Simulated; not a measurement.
Reactions of CH$_{5}$ClGeSe, SMILES `[CH3][GeH]([Cl])[SeH]`.

Isolated molecules relaxed with PBE0-D4/def2-TZVP; ΔE leaves out vibrations. CBS: MP2 limit from def2 TZ/QZ plus the TZ coupled-cluster correction, frozen cores. This one scheme is used for every species. Functionals use def2-TZVPP. Elements past krypton have def2 core potentials. For Ga, Ge, Se, Sn outer-core shells are correlated without core-valence functions, which leaves a few kJ/mol of doubt a bond. Scalar relativity is left out up to krypton. Each species was taken in one conformer, which may not be the lowest.

| reaction | PBE0-D4 (kJ/mol) |
| --- | --- |
| `[CH3][GeH]([Cl])[SeH]` + `[SiH]S` → `CS[SiH]` + `[Cl][GeH2][SeH]` | 52 |
| `[CH3][GeH]([Cl])[SeH]` + PH₃ → `P[SeH]` + `[CH3][GeH2][Cl]` | 49 |
| `[CH3][GeH]([Cl])[SeH]` + `C[SiH](O)[SiH3]` → `[CH3][GeH2][SeH]` + `C[Si](O)([SiH3])Cl` | -34 |
| `[CH3][GeH]([Cl])[SeH]` + `C[O][SnH3]` → `C[O][SnH2][SeH]` + `[CH3][GeH2][Cl]` | -21 |
| `[CH3][GeH]([Cl])[SeH]` + `N=C=C=O` → `CN=C=C=O` + `[Cl][GeH2][SeH]` | 56 |
| `[CH3][GeH]([Cl])[SeH]` + `[CH3][GaH][CH3]` → `[CH3][Ga]([CH3])[SeH]` + `[CH3][GeH2][Cl]` | -59 |
| `[CH3][GeH]([Cl])[SeH]` + `BCN=C` → `BC/N=C/[SeH]` + `[CH3][GeH2][Cl]` | 90 |
| `[CH3][GeH]([Cl])[SeH]` + `CON` → `C[O][GeH]([Cl])[SeH]` + CH₃NH₂ | -166 |
| `[CH3][GeH]([Cl])[SeH]` + `NC([SiH3])=S` → `[CH3][GeH]([SiH3])[Cl]` + `NC(=S)[SeH]` | 68 |
| `[CH3][GeH]([Cl])[SeH]` + `N[SiH]([SiH3])[SiH3]` → `N[SiH]([SiH3])[SeH]` + `[CH3][GeH]([SiH3])[Cl]` | -17 |

(1) Give the CCSD(T)/CBS values in the same order. (Estimate.)

Largest T1 diagnostic: 0.019, for `N=C=C=O`.

## Answers

(1) The calculation gave: 57, 50, -35, -28, 65, -62, 94, -174, 75, -22 kJ/mol.

Wall times of runs on species here (4 to 13 atoms): PBE0-D4/def2-TZVPP single point (26 runs), 0.65 to 8.5 s each; PBE0-D4/def2-TZVP vibrational analysis (24 runs), 8.5 s to 7.6 min each. They ran on 2 to 4 threads of various AMD EPYC, Arm Neoverse and Intel Xeon processors (where recorded). Some hosts were shared, so the times are rough. The program was a development build.
